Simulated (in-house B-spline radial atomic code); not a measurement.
# Ionising U4+ with different functionals

Computed with an all-electron radial atomic-structure program (B-spline basis): four-component Dirac-Coulomb Hamiltonian, Fermi nucleus of rms radius 5.8571 fm, spin-restricted, spherical fractional occupations for the functionals, and exact exchange of hybrids averaged over the configuration. The ionisation energy is the difference of two self-consistent energies, [Rn] 5f2 → [Rn] 5f1, without Breit or QED terms; ε is the level of the shell that loses the electron (mean over j). The electron is taken from both j subshells in proportion to 2j + 1, so the result is a j average, not the step between ground levels.

```tsv
method	rung	ΔSCF (eV)	-ε(5f) (eV)
B97-1	global hybrid	46.82	41.13
PBE0	global hybrid	46.80	41.48
LC-wPBE	range-separated hybrid	46.82	44.31
HSE06	range-separated hybrid	46.75	41.01
```

Task: Among the functionals, which spreads more, the ΔSCF values or the orbital energies?

Result: The orbital energies: ΔSCF values span about 0.07 eV and the orbital energies 3.30 eV; here energy differences depend much less on the functional than eigenvalues do.

Task: How do they compare with the NIST value?

Result: NIST lists 46 eV ± 1.9 (tabulated theory, ground level to ground level). Errors run from +0.75 to +0.82 eV; all lie within about twice that uncertainty, so the table can't rank the methods.

Timing: 4 timed runs behind this took 5.5 to 26 s of wall time each, on one thread (processor not recorded).
